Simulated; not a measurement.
Ideal-gas functions of `F[CH]1[GaH][Se]1` at 298.15 K and 1 bar, from a frequency run at PBE0-D4/def2-TZVP.

Molar mass 181.71 g/mol, point group C1 (symmetry number 1), electronic degeneracy 1, moments of inertia 143.925, 208.163, 337.118 u Å². Harmonic wavenumbers (cm⁻¹, unscaled): 210, 263, 308, 443, 447, 527, 634, 954, 1083, 1308, 2081, 3154.

Use S(trans) = R[1.5 ln M + 2.5 ln T − 1.1517]; rotational temperatures θ = 24.2544 K / I; S(rot) = R[ln(√π/σ · √(T³/θAθBθC)) + 1.5]; for each mode x = 1.438777 ν̃/T, S = R[x/(eˣ − 1) − ln(1 − e⁻ˣ)] and H = RT x/(eˣ − 1); 1 cm⁻¹ = 0.0119627 kJ/mol; R = 8.31446 J/(mol·K).

By hand: the entropy, in J/(mol·K).

Translation 173.7. Rotation: θ = 0.1685, 0.1165, 0.0719 K, giving 115.6. Vibration, mode by mode: 8.55, 6.87, 5.74, 3.42, 3.37, 2.49, 1.65, 0.47, 0.28, 0.11, 0.00, 0.00, in all 33.0. Electronic 0.0. Sum 322.3 J/(mol·K).

By hand: H − E and G − E in kJ/mol, counted from the electronic energy.

Zero-point energy ½ × 11412 × 0.0119627 = 68.3; thermal vibration 6.3; translation, rotation and pV give 4 RT = 9.9. H − E = 84.5 kJ/mol, and G − E = 84.5 − 298.15 × 322.3/1000 = -11.6 kJ/mol.

Vibration gives 10 % of the entropy. The sum counts one conformer and one mirror image; others add a mixing term.

Wall times of runs on this molecule (6 atoms): PBE0-D4/def2-TZVP relaxation, 35 s; PBE0-D4/def2-TZVP vibrational analysis, 85 s. They ran on 4 threads of Arm Neoverse V2. The hosts were shared, so the times are rough. The program was a development build.
